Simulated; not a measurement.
Reactions of CH₅BrOSi, SMILES `O[SiH2]CBr`.

Calculated with an electronic-structure code (gas phase, PBE0-D4/def2-TZVP geometries, no zero-point term in ΔE). CCSD(T)/CBS adds triple-zeta CCSD(T) − MP2 to the extrapolated MP2 energy (def2 sets, frozen cores). This one scheme is used for every species. Functionals use def2-TZVPP. Elements past krypton have def2 core potentials. For Br, Ga, Ge, In outer-core shells are correlated without core-valence functions, which leaves a few kJ/mol of doubt a bond. Scalar relativity is left out up to krypton. One conformer a species, not always the lowest. Close contacts that the SMILES don't draw, and that count in the energies: Br···In 3.07 Å in `[CH3][InH][CH2]Br`; Al···F 2.02 Å in `FC[SiH2][AlH][Cl]`.

```csv
reaction,CCSD(T)/CBS(def2) (kJ/mol)
`O[SiH2]CBr` + `CN[SiH2]O` → `CN([SiH2]O)[SiH2]O` + `CBr`,?
`O[SiH2]CBr` + `FBS` → `O[SiH2]SBF` + `CBr`,-63
`O[SiH2]CBr` + `[CH3][InH2]` → `[CH3][InH][CH2]Br` + silanol,?
`O[SiH2]CBr` + `C[NH][GeH3]` → `C[N]([GeH3])[SiH2]O` + `CBr`,-77
`O[SiH2]CBr` + `NCC=C=O` → `N[SiH](O)CBr` + `CC=C=O`,-146
`O[SiH2]CBr` + `FC[SiH2][AlH][Cl]` → `O[SiH2][AlH][Cl]` + `FC[SiH2]CBr`,41
`O[SiH2]CBr` + H₂ → `C[SiH2]O` + HBr,?
`O[SiH2]CBr` + HCl → `ClCBr` + silanol,81
`O[SiH2]CBr` + `OC(O)F` → `O[SiH2]OC(O)F` + `CBr`,-112
`O[SiH2]CBr` + `[NH2][GaH2]` → `[NH2][GaH][SiH2]O` + `CBr`,-6
```

(1) Fill in the missing values. (Best estimate.)

Largest T1 diagnostic: 0.015, for `CC=C=O`.

## Answers

(1) The calculation gave: `O[SiH2]CBr` + `CN[SiH2]O` → `CN([SiH2]O)[SiH2]O` + `CBr`: -69.1 kJ/mol; `O[SiH2]CBr` + `[CH3][InH2]` → `[CH3][InH][CH2]Br` + silanol: +6.9 kJ/mol; `O[SiH2]CBr` + H₂ → `C[SiH2]O` + HBr: -78.3 kJ/mol.

Wall times of runs on species here (2 to 15 atoms): PBE0-D4/def2-TZVPP single point (26 runs), 0.05 to 8 s each on 2 to 4 threads, plus one NVIDIA H100 GPU for 2 of the runs; PBE0-D4/def2-TZVP vibrational analysis (17 runs), 0.15 s to 2.8 min each on 2 to 4 threads. They ran on various AMD EPYC, Arm Neoverse and Intel Xeon processors (where recorded). Some hosts and some GPUs were shared, and the program was a development build.
